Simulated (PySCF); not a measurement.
Match each property card to its molecule.

Structures:
1. `C#CC1([CH2])CC1` [radical]
2. `C[S]1CC[S](C)->[Ti]<-1([F])([F])([F])[F]`
3. `O=Cc1c[n]([GeH3])nn1`
4. `[C@@H](C)(O)C(=O)OCCC`

Card P (geometry GFN2-xTB):
- Rotational constants A, B, C: 6.115, 3.164, 2.487 GHz
- Isotropic g value (unrestricted B3LYP/pcH-1, mean-field spin–orbit): 2.00262
- Largest isotropic hyperfine couplings (means over sets of like nuclei) (unrestricted B3LYP/pcH-1): 13C +81.0, 1H -60.9 (×2), 13C +49.1 (×2), 13C -40.4, 1H +10.0 (×2) MHz
- Point group: Cs

Card Q (geometry PBE0-D3(BJ)/def2-SVP):
* Rotational constants A, B, C: 0.776, 0.712, 0.498 GHz
* Static isotropic polarisability (CAM-B3LYP/def2-SVPD): 122.6 au
* HOMO energy (CAM-B3LYP/def2-SVPD): -9.03 eV
* Lowest triplet excitation (Tamm–Dancoff) (TDA CAM-B3LYP/def2-SVPD): 4.37 eV
* 13C chemical shifts (computed TMS as zero) by class (GIAO B3LYP/pcSseg-1 (pcSseg-2 on Ti)): 36.6 (2 C), 18.8 (2 C) ppm
* Strongest line among the 15 lowest singlet transitions (TDDFT CAM-B3LYP/def2-SVPD): S8 at 6.42 eV (193 nm, f = 0.093)
* Dipole moment (CAM-B3LYP/def2-SVPD): 6.90 D

Card R (geometry PBE0-D3(BJ)/def2-SVP):
* Rotational constants A, B, C: 4.056, 0.751, 0.680 GHz
* Static isotropic polarisability (PBE0/def2-SVPD): 85.8 au
* HOMO energy (PBE0/def2-SVPD): -7.98 eV
* 13C chemical shifts (computed TMS as zero) by class (GIAO CAM-B3LYP/pcSseg-1): 188.6 (1 C), 69.4 (1 C), 67.9 (1 C), 24.2 (1 C), 22.6 (1 C), 10.5 (1 C) ppm
* Point group: C1
* Strongest line among the 10 lowest singlet transitions (TDDFT PBE0/def2-SVPD): S6 at 8.06 eV (154 nm, f = 0.073)

Card S (geometry PBE0-D3(BJ)/def2-SVP):
- Rotational constants A, B, C: 4.844, 0.624, 0.556 GHz
- Static isotropic polarisability (CAM-B3LYP/def2-SVPD): 88.5 au
- Dipole moment (CAM-B3LYP/def2-SVPD): 5.20 D
- Vertical ionisation energy (ΔSCF CAM-B3LYP/def2-SVPD): 9.99 eV
- Core binding energies (ΔSCF SCAN, pcX-2 on the ionised atom, pcseg-1 elsewhere, spin-free X2C): C1s 291.4, C1s 292.0, C1s 293.3, N1s 405.6, N1s 406.4, N1s 406.9, O1s 537.5 eV
- Lowest singlet excitation (TDDFT CAM-B3LYP/def2-SVPD): 4.00 eV (310 nm, f = 0.000)
- Strongest line among the 10 lowest singlet transitions (TDDFT CAM-B3LYP/def2-SVPD): S3 at 5.76 eV (215 nm, f = 0.276)

All species are isolated and taken at one optimised geometry, non-relativistic unless stated; the electronic structure was computed with PySCF and density fitting. Hyperfine couplings of like nuclei are means over topologically equivalent atoms, whose single values can differ widely in one geometry; on GFN2-xTB geometries they can lie far from the values at a DFT minimum. NMR classes are plain means over equivalent atoms (diastereotopic ones count apart unless rotation or inversion swaps them), as if these changed places fast.

Problem. Which card belongs to which structure?

Solution. P = 1, Q = 2, R = 4, S = 3. What ties each card to its structure:
- 1 (card P), C6H7, monoisotopic mass 79.1 u, 6 heavy atoms: point group Cs; an asymmetric top with C = 2.487 GHz, the highest such constant on the cards; an open shell with its largest isotropic coupling to 13C.
- 2 (card Q), C4H10F4S2Ti, monoisotopic mass 246.0 u, 11 heavy atoms: 4 C in 2 classes; the least shielded carbon (36.6 ppm) is a carbon bonded to C, S and 2 H; an asymmetric top with C = 0.498 GHz, the lowest such constant on the cards; polarisability 122.6 au for 124 electrons; dipole 6.90 D.
- 3 (card S), C3H5GeN3O, monoisotopic mass 173.0 u, 8 heavy atoms: core lines of C, N and O; an asymmetric top with C = 0.556 GHz; polarisability 88.5 au for 84 electrons; dipole 5.20 D.
- 4 (card R), C6H12O3, monoisotopic mass 132.1 u, 9 heavy atoms: 6 C in 6 classes; point group C1; the least shielded carbon (188.6 ppm) is an ester carbonyl carbon; an asymmetric top with C = 0.680 GHz; polarisability 85.8 au for 72 electrons.

Time and hardware: 10 timed runs behind this (inputs of 13 to 21 atoms) took 22 s to 14 min of wall time each (median 2.3 min), on 1 to 2 threads of various AMD EPYC, Arm Neoverse and Intel Xeon processors. Of these: B3LYP/pcSseg-1 Ti:pcSseg-2 NMR shielding (21 atoms), 56 s on 2 threads; CAM-B3LYP/pcSseg-1 NMR shielding (21 atoms), 79 s on one thread; PBE0-D3(BJ)/def2-SVP geometry optimisation (3 runs, 13 to 21 atoms), 2.1 to 6.2 min each on 1 to 2 threads; TDDFT CAM-B3LYP/def2-SVPD (2 runs, 13 to 21 atoms), 2.6 to 7.6 min each on 1 to 2 threads; TDDFT PBE0/def2-SVPD (21 atoms), 14 min on one thread. Each time covers all that its run computed. The hosts were shared, so the times are rough.
